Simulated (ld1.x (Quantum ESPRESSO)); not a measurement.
# Pseudopotential generation for curium: TM, LDA (PZ), scalar-relativistic.

```json
{
  "Element": "curium",
  "Generator": "ld1.x (Quantum ESPRESSO) 7.5",
  "Type": "norm-conserving Troullier–Martins (Kleinman–Bylander form)",
  "Functional": "LDA (PZ)",
  "Relativity": "scalar-relativistic",
  "Frozen core": "[Xe] 4f14 5d10",
  "Valence charge": "18",
  "Reference configuration": "5f7 6s2 6p6 6d1 7s2 7p0",
  "Partial waves": "6p (bound): rc 2.00 bohr; 6d (bound): rc 2.90 bohr; 5f (bound): rc 0.95 bohr; 6s (bound): rc 2.25 bohr",
  "Local potential": "the s channel",
  "Core correction": "a·sin(br)/r model core inside 0.75 bohr"
}
```

Occupied shells without a wave of their own: 7s. They enter only through the test configuration that unscreens the potential, and ld1.x also counts them in the model core charge.

Task: Does this generation succeed?

Result: No. ld1.x (Quantum ESPRESSO) 7.5 stopped with "run_pseudo: Errors in PS-KS equation": the pseudo-atom solver did not find the valence states with the expected number of nodes, which is the usual sign of a ghost state. Before that it printed "Warning: n=4, l=3 expected 0 nodes, found 1".

The calculation behind this lasted 2.1 s of wall time on one thread (processor not recorded).
